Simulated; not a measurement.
Dy I, 66 electrons, occupied as [Xe] 4f10 6s2 (the NIST ground configuration).

All-electron calculation, scalar-relativistic Kohn-Sham, PBE, spin-polarised, spherical densities, finite nucleus; open shells are filled with parallel spins first (spin-orbit coupling, left out, can overturn this in heavy ions); Fermi nuclear charge, rms radius 5.2218 fm. Program: a radial shooting solver on a logarithmic mesh with Libxc functionals.

Energy parts (eV):
part                      energy
total                 -330789.32
kinetic                356809.98
electron-nucleus      -809467.35
Hartree                129027.52
exchange-correlation    -7159.48

Orbitals (lengths in bohr, moments of r in powers of bohr):
\begin{tabular}{lrrrr}
orbital & occ. & eigenvalue (eV) & <r> & <r^4> \\ \hline
1s up & 1 & -53650.41 & 0.02112 & 9.916e-07 \\
1s down & 1 & -53650.41 & 0.02112 & 9.916e-07 \\
2s up & 1 & -8934.180 & 0.08978 & 0.0001559 \\
2s down & 1 & -8934.147 & 0.08978 & 0.0001559 \\
2p up & 3 & -7927.973 & 0.07945 & 0.0001175 \\
2p down & 3 & -7927.949 & 0.07945 & 0.0001175 \\
3s up & 1 & -1989.191 & 0.2346 & 0.005963 \\
3s down & 1 & -1987.631 & 0.2345 & 0.005950 \\
3p up & 3 & -1680.204 & 0.2335 & 0.006273 \\
3p down & 3 & -1678.650 & 0.2333 & 0.006257 \\
3d up & 5 & -1282.518 & 0.2122 & 0.004964 \\
3d down & 5 & -1281.331 & 0.2120 & 0.004946 \\
4s up & 1 & -394.7651 & 0.5300 & 0.1462 \\
4s down & 1 & -391.3017 & 0.5300 & 0.1463 \\
4p up & 3 & -293.0285 & 0.5616 & 0.1928 \\
4p down & 3 & -289.6026 & 0.5617 & 0.1931 \\
4d up & 5 & -154.4342 & 0.6096 & 0.3041 \\
4d down & 5 & -151.0521 & 0.6102 & 0.3065 \\
5s up & 1 & -49.6865 & 1.296 & 5.367 \\
5s down & 1 & -47.9586 & 1.309 & 5.602 \\
5p up & 3 & -25.9200 & 1.537 & 11.59 \\
5p down & 3 & -24.6836 & 1.559 & 12.37 \\
4f up & 7 & -4.3690 & 0.8626 & 3.931 \\
6s up & 1 & -3.8045 & 4.082 & 582.2 \\
6s down & 1 & -3.6924 & 4.150 & 621.8 \\
4f down & 3 & -1.4517 & 0.9212 & 8.874 \\
\end{tabular}

The highest occupied level is 4f down at -1.452 eV. The density falls to 0.001 e/bohr^3 at r = 5.16 bohr. Spin moment in Bohr magnetons: 4.

Cost: the run behind this needed 0.39 s on one thread (processor not recorded).
